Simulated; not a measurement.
All-electron atom: Ra4+ in [Xe] 4f14 5d9 6s2 6p4 6d1 (not the ground configuration).

Method: scalar-relativistic Kohn-Sham, PBE, spin-polarised, spherical densities, finite nucleus; open shells are filled with parallel spins first (spin-orbit coupling, left out, can overturn this in heavy ions); Fermi nuclear charge, rms radius 5.7211 fm; computed with a radial shooting solver on a logarithmic mesh with Libxc functionals.

Energy parts (eV):
| part | energy |
|---|---|
| total | -679104.80 |
| kinetic | 784276.79 |
| electron-nucleus | -1703353.26 |
| Hartree | 251792.93 |
| exchange-correlation | -11821.27 |

Orbitals (lengths in bohr, moments of r in powers of bohr):
| orbital | occ. | eigenvalue (eV) | <r^2> | <r^4> |
|---|---|---|---|---|
| 1s up | 1 | -104169.4 | 0.0002963 | 2.475e-07 |
| 1s down | 1 | -104169.3 | 0.0002963 | 2.475e-07 |
| 2s up | 1 | -19186.64 | 0.004453 | 0.00003462 |
| 2s down | 1 | -19186.41 | 0.004453 | 0.00003462 |
| 2p up | 3 | -16183.27 | 0.003896 | 0.00003024 |
| 2p down | 3 | -16183.05 | 0.003896 | 0.00003024 |
| 3s up | 1 | -4796.272 | 0.02853 | 0.001227 |
| 3s down | 1 | -4796.142 | 0.02853 | 0.001227 |
| 3p up | 3 | -3952.018 | 0.03012 | 0.001420 |
| 3p down | 3 | -3951.873 | 0.03012 | 0.001420 |
| 3d up | 5 | -3166.871 | 0.02501 | 0.001092 |
| 3d down | 5 | -3166.672 | 0.02501 | 0.001092 |
| 4s up | 1 | -1213.210 | 0.1334 | 0.02550 |
| 4s down | 1 | -1212.949 | 0.1334 | 0.02550 |
| 4p up | 3 | -936.7623 | 0.1543 | 0.03482 |
| 4p down | 3 | -936.5103 | 0.1542 | 0.03480 |
| 4d up | 5 | -640.8333 | 0.1699 | 0.04473 |
| 4d down | 5 | -640.5425 | 0.1698 | 0.04467 |
| 4f up | 7 | -320.9912 | 0.1768 | 0.05725 |
| 4f down | 7 | -320.6652 | 0.1766 | 0.05704 |
| 5s up | 1 | -289.7093 | 0.5946 | 0.4973 |
| 5s down | 1 | -288.5944 | 0.5939 | 0.4961 |
| 5p up | 3 | -206.6093 | 0.7551 | 0.8178 |
| 5p down | 3 | -205.3905 | 0.7539 | 0.8142 |
| 5d up | 5 | -114.9734 | 1.086 | 1.792 |
| 5d down | 4 | -113.6045 | 1.079 | 1.764 |
| 5f up | 0 | -35.4774 | 2.927 | 15.38 |
| 5f down | 0 | -33.4272 | 2.888 | 15.24 |
| 6s up | 1 | -75.5266 | 2.811 | 11.06 |
| 6s down | 1 | -73.2359 | 2.786 | 10.92 |
| 6p up | 3 | -54.4576 | 3.933 | 21.85 |
| 6p down | 1 | -51.9092 | 3.951 | 22.26 |
| 6d up | 1 | -32.2411 | 6.933 | 69.61 |
| 6d down | 0 | -29.9987 | 7.227 | 75.98 |
| 7s up | 0 | -29.3433 | 11.52 | 180.4 |
| 7s down | 0 | -27.8542 | 11.73 | 187.1 |
| 7p up | 0 | -22.9640 | 16.08 | 349.6 |

The highest occupied level is 6d up at -32.241 eV. The configuration is held as typed, so some empty levels lie below it. The spin density at the nucleus is -32.25 e/bohr^3 (1s -2.55, 2s -2.45, 3s 0.96, 4s 3.68, 5s -10.21, 6s -21.67). The density falls to 0.001 e/bohr^3 at r = 3.79 bohr. The electron density at the nucleus is 4.848e+06 e/bohr^3 (large components only). Summed over all electrons, <r^2> = 49.63 bohr^2, which gives a Langevin (diamagnetic) susceptibility term of -39.3 x 10^-6 cm^3/mol.

Run on one thread of a shared host, so times are rough (Arm Neoverse N1): 0.44 s of CPU time, 0.44 s wall, 15 iterations on 2266 mesh points.
